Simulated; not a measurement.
The numbers below are computed, except where a source is named.
Species: Lr XI. Configuration: [Rn] 5f7. Level of theory: Dirac Kohn-Sham, BLYP, spin-unpolarised, spherical densities, finite nucleus; open shells fill j = l - 1/2 first; Fermi nuclear charge, rms radius 5.95 fm (estimated from 0.836 A^(1/3) + 0.57 fm) (a radial shooting solver on a logarithmic mesh with Libxc functionals).

Radial electron density D(r) = 4 pi r^2 rho(r):

```
   r/bohr * D(r) (the largest magnitude, 205, reaches the edge; | marks zero)
 0.000489 |    *
0.0006522 |      *
 0.000863 |         *
 0.001151 |             *
 0.001535 |                  *
 0.002048 |                        *
 0.002709 |                              *
 0.003613 |                                     *
 0.004819 |                                          *
 0.006428 |                                             *
 0.008505 |                                            *
  0.01134 |                                         *
  0.01513 |                                       *
  0.02018 |                                          *
   0.0267 |                                                 *
  0.03561 |                                                      *
   0.0475 |                                                 *
  0.06335 |                                            *
  0.08382 |                                                  *
   0.1118 |                                                    *
   0.1491 |                                       *
   0.1989 |                                     *
   0.2631 |                                       *
   0.3509 |                        *
   0.4681 |               *
   0.6243 |             *
    0.826 |        *
    1.102 |    *
    1.469 | *
     1.96 *
    2.593 *
    3.459 *
```

D(r) has 4 maxima, at r = 0.00696, 0.0353, 0.101, 0.243 bohr, and minima at 0.0153, 0.0623, 0.175 bohr, inside which lie 2.14, 10.74, 30.24 electrons.

Run time: the run behind this took 0.2 s of wall time on one thread (processor not recorded).
